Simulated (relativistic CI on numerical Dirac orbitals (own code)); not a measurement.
**Crystal-field levels of Hs⁴⁺, 6d4**

Calculated by Dirac-Coulomb-Breit CI, KLI orbitals optimised for each configuration, model QED, valence Slater integrals scaled by 0.7, one configuration in a parametric crystal field (own radial code).

Field parameters in Wybourne normalisation: Oh B⁴₀ = 21Dq, B⁴₄ = √(5/14) B⁴₀. The field is a parameter set, without covalency.

S and J are read from ⟨S²⟩ = S(S + 1) and ⟨J²⟩ = J(J + 1) of each level; they are not fictitious spins.

Oh, 10Dq = 9500 cm⁻¹, the lowest 10 levels:

```
E (cm⁻¹)  Degeneracy  Irrep     S     J
     0.0           1     A1  1.32  1.26
   11238           3     T1  1.63  1.94
   16042           2      E  1.50  2.45
   16633           3     T2  1.12  3.78
   19271           3     T2  1.63  2.56
   19826           2      E  1.25  3.82
   20351           1     A2  1.75  3.01
   20419           3     T1  1.24  3.49
   20996           1     A1  1.28  3.79
   23065           3     T1  1.20  3.67
```

Oh, 10Dq = 39900 cm⁻¹, the lowest 16 levels:

| E (cm⁻¹) | Degeneracy | Irrep | S | J |
| --- | --- | --- | --- | --- |
| 0.0 | 1 | A1 | 0.99 | 3.44 |
| 9248 | 3 | T1 | 1.08 | 3.77 |
| 12585 | 3 | T2 | 0.76 | 4.02 |
| 12991 | 2 | E | 0.84 | 3.60 |
| 24576 | 2 | E | 0.58 | 4.36 |
| 24585 | 3 | T2 | 0.62 | 4.20 |
| 34955 | 1 | A1 | 0.49 | 3.86 |
| 39034 | 3 | T1 | 1.74 | 2.85 |
| 39235 | 3 | T2 | 1.83 | 2.86 |
| 39291 | 2 | E | 1.78 | 3.00 |
| 39311 | 1 | A2 | 1.88 | 3.03 |
| 39357 | 1 | A1 | 1.71 | 3.10 |
| 45446 | 3 | T1 | 0.95 | 4.46 |
| 49476 | 3 | T2 | 0.91 | 3.74 |
| 50361 | 1 | A1 | 1.21 | 4.02 |
| 50871 | 3 | T1 | 1.23 | 3.84 |

Oh, 10Dq = 32300 cm⁻¹, the lowest 10 levels:

| E (cm⁻¹) | Degeneracy | Irrep | S | J |
| --- | --- | --- | --- | --- |
| 0.0 | 1 | A1 | 1.03 | 3.19 |
| 9741 | 3 | T1 | 1.12 | 3.62 |
| 13139 | 3 | T2 | 0.77 | 4.01 |
| 13532 | 2 | E | 0.88 | 3.51 |
| 25129 | 2 | E | 0.71 | 4.37 |
| 25209 | 3 | T2 | 0.72 | 4.18 |
| 32874 | 3 | T1 | 1.69 | 2.87 |
| 33083 | 1 | A2 | 1.87 | 3.02 |
| 33125 | 3 | T2 | 1.78 | 2.88 |
| 33307 | 1 | A1 | 1.66 | 3.19 |

Oh, 10Dq = 24700 cm⁻¹, the lowest 16 levels:

| E (cm⁻¹) | Degeneracy | Irrep | S | J |
| --- | --- | --- | --- | --- |
| 0.0 | 1 | A1 | 1.09 | 2.80 |
| 10350 | 3 | T1 | 1.22 | 3.37 |
| 13940 | 3 | T2 | 0.81 | 3.98 |
| 14264 | 2 | E | 0.96 | 3.35 |
| 24837 | 2 | E | 1.23 | 4.02 |
| 25277 | 3 | T2 | 1.27 | 3.69 |
| 27433 | 3 | T1 | 1.59 | 2.93 |
| 27514 | 1 | A2 | 1.85 | 3.02 |
| 27994 | 1 | A1 | 1.57 | 3.30 |
| 28466 | 3 | T2 | 1.40 | 3.45 |
| 29338 | 2 | E | 1.26 | 3.63 |
| 32620 | 3 | T1 | 1.01 | 4.25 |
| 33421 | 1 | A1 | 1.13 | 3.72 |
| 36373 | 3 | T2 | 1.01 | 3.44 |
| 38826 | 3 | T1 | 1.35 | 3.64 |
| 39101 | 2 | E | 1.17 | 3.71 |

Oh, 10Dq = 17100 cm⁻¹, the lowest 16 levels:

```csv
E (cm⁻¹),Degeneracy,Irrep,S,J
0.0,1,A1,1.19,2.19
10963,3,T1,1.39,2.85
15095,3,T2,0.90,3.92
15184,2,E,1.15,3.04
22021,2,E,1.49,3.59
22143,3,T2,1.70,2.76
23049,1,A2,1.81,3.02
23166,3,T1,1.41,3.12
23805,1,A1,1.43,3.51
27205,3,T1,1.08,4.05
27834,3,T2,1.01,4.03
29409,2,E,0.92,4.28
30364,1,A1,1.47,3.39
31010,3,T2,1.07,3.37
34076,3,T1,1.48,3.44
34473,2,E,1.14,3.55
```

Levels of this model without a field, named by their leading LS term (the scale mimics covalency, so terms lie below those of the real free ion): 3P_0 0, 5D_1 11058, 5D_2 17280, 3F_4 19087, 5D_3 20138, 5D_0 28592, 5D_4 30162, 3F_2 31544 cm⁻¹.
